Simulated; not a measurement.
One start relaxed at several levels (unnamed code in cc-pVTZ; correlated levels with the program's default frozen cores; the program runs unrestricted): [AlH2]+, multiplicity 3.

```xyz
3

Al     0.0278     0.0011     0.0120
H      0.2715    -1.4958     0.0643
H     -0.2993     1.4947    -0.0763
```
Charge +1, spin multiplicity 3.

FCI started from a stationary point reached with frozen-core CCSD(T)/cc-pVTZ. Bonds are judged by distance (1.2 times the sum of covalent radii, 1.32 for bridging hydrogen, 1.5 where pieces are held stiffly; atoms across a flat four-ring of two O, N, S or halogen bridges, and doubly bridged s-block atoms, are not joined).

The multiplicity alone is fixed; the levels may sit in different spatial states.

```
level    first stationary point  lowering from it (kcal/mol)                                                     final structure  point group  Al–H bonds (Å)  lowest mode (cm⁻¹)  rough cost (core-s, shared machine)
-------  ----------------------  ---------------------------  ------------------------------------------------------------------  -----------  --------------  ------------------  -----------------------------------
HF                      minimum                          0.0  complex of AlH + H (closest contact Al···H 2.4 Å, total charge +1)           Cs           1.598                 248                                   20
PBE0                    minimum                          0.0     same bonds, bent, 63°, with the ligands H···H only 1.80 Å apart          C2v  1.727 to 1.728                 643                                   30
MP2                     minimum                          0.0     same bonds, bent, 60°, with the ligands H···H only 1.70 Å apart          C2v           1.703                 657                                   30
CCSD(T)                 minimum                          0.0     same bonds, bent, 62°, with the ligands H···H only 1.78 Å apart          C2v           1.724                 658                                  200
FCI                     minimum                          0.0     same bonds, bent, 62°, with the ligands H···H only 1.78 Å apart          C2v           1.725                 657       400 (from a pre-relaxed start)
```

HF: At this level the state lies 56.8 kcal/mol above the end found at multiplicity 1.
HF: At the end point <S²> = 2.03.
HF: Which piece holds the charge and spin is not read from the run.
PBE0: At this level the state lies 64.1 kcal/mol above the end found at multiplicity 1.
PBE0: At the end point <S²> = 2.01.
MP2: At this level the state lies 69.6 kcal/mol above the end found at multiplicity 1.
MP2: At the end point <S²> of the reference = 2.03.
CCSD(T): At this level the state lies 69.8 kcal/mol above the end found at multiplicity 1.
CCSD(T): At the end point <S²> of the reference = 2.04.
FCI: At this level the state lies 69.7 kcal/mol above the end found at multiplicity 1.
FCI: Full CI is exact only within this basis and frozen core, and gives the lowest state of the symmetry of its starting determinant.
